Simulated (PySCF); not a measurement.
Computed spectra and the visible range. Vertical TDDFT excitations of isolated species (PySCF; the level stands beside each; core orbitals frozen in the response), one conformer each, no solvent. Atoms past krypton carry core potentials; spin–orbit coupling is left out.

1. `[H]/P=P\C=C`
2. `O=C[SiH2]O[SiH2]O[SiH3]`
3. `CC1(C)[C@H]2CC[C@](C)(C2)[C@H]1O`
4. `C[S][Ag]<-[C-]#[O+]`
5. `FP=[Si](F)F`
6. `CC#C[SiH2][SiH3]`
7. `C(C#N)C1CC1`
8. `CO[C@H]1CBCCC1`

Question: For which of them does the calculation put a singlet between 380 and 750 nm?

Answer: 2, 4 and 5.

1. (B3LYP/def2-SVPD on a GFN2-xTB geometry) 353 nm (f 0.000); 316 nm (f 0.009); 305 nm (f 0.244); 231 nm (f 0.005); 210 nm (f 0.001). No computed singlet lies in the visible range (380 to 750 nm); the lowest, at 353 nm, stands 0.25 eV above its violet end (3.26 eV); a Tamm–Dancoff triplet lies at 616 nm, without intensity as long as spin–orbit coupling is left out.
2. (CAM-B3LYP/def2-SVPD on a GFN2-xTB geometry) 390 nm (f 0.000); 200 nm (f 0.016); 184 nm (f 0.010); 177 nm (f 0.019); 168 nm (f 0.087). S1 lies in the visible range (380 to 750 nm), at 390 nm, dark in the vertical dipole picture (f under 0.0005); light of that wavelength is violet, and its complementary colour is yellow-green; a Tamm–Dancoff triplet lies at 498 nm, without intensity as long as spin–orbit coupling is left out.
3. (CAM-B3LYP/def2-SVPD on a PBE0-D3(BJ)/def2-SVP geometry) 178 nm (f 0.002); 159 nm (f 0.014); 157 nm (f 0.006); 152 nm (f 0.028); 151 nm (f 0.024).
4. (CAM-B3LYP/def2-SVPD on a PBE0-D3(BJ)/def2-SVP geometry) 415 nm (f 0.000); 360 nm (f 0.100); 324 nm (f 0.029); 321 nm (f 0.013); 265 nm (f 0.038). S1 lies in the visible range (380 to 750 nm), at 415 nm, dark in the vertical dipole picture (f under 0.0005); light of that wavelength is violet, and its complementary colour is yellow-green; a Tamm–Dancoff triplet lies at 423 nm, without intensity as long as spin–orbit coupling is left out.
5. (CAM-B3LYP/def2-SVPD on a PBE0-D3(BJ)/def2-SVP geometry) 401 nm (f 0.007); 316 nm (f 0.027); 271 nm (f 0.060); 217 nm (f 0.045); 197 nm (f 0.031). S1 lies in the visible range (380 to 750 nm), at 401 nm, f = 0.0067; light of that wavelength is violet, and its complementary colour is yellow-green; a Tamm–Dancoff triplet lies at 499 nm, without intensity as long as spin–orbit coupling is left out.
6. (CAM-B3LYP/def2-SVPD on a PBE0-D3(BJ)/def2-SVP geometry) 214 nm (f 0.001); 205 nm (f 0.023); 204 nm (f 0.002); 181 nm (f 0.012); 174 nm (f 0.001).
7. (CAM-B3LYP/def2-SVPD on a PBE0-D3(BJ)/def2-SVP geometry) 162 nm (f 0.000); 155 nm (f 0.007); 155 nm (f 0.001); 150 nm (f 0.005); 147 nm (f 0.001).
8. (CAM-B3LYP/def2-SVPD on a PBE0-D3(BJ)/def2-SVP geometry) 216 nm (f 0.001); 207 nm (f 0.002); 181 nm (f 0.005); 173 nm (f 0.013); 162 nm (f 0.006).

Wall-clock times: TDDFT B3LYP/def2-SVPD (8 atoms), 7.8 s; TDDFT CAM-B3LYP/def2-SVPD (7 runs, 5 to 29 atoms), 23 s to 4.1 min each. They ran on one thread of various Arm Neoverse and Intel Xeon processors (where recorded). Each time covers all that its run computed. Some hosts were shared, so the times are rough.
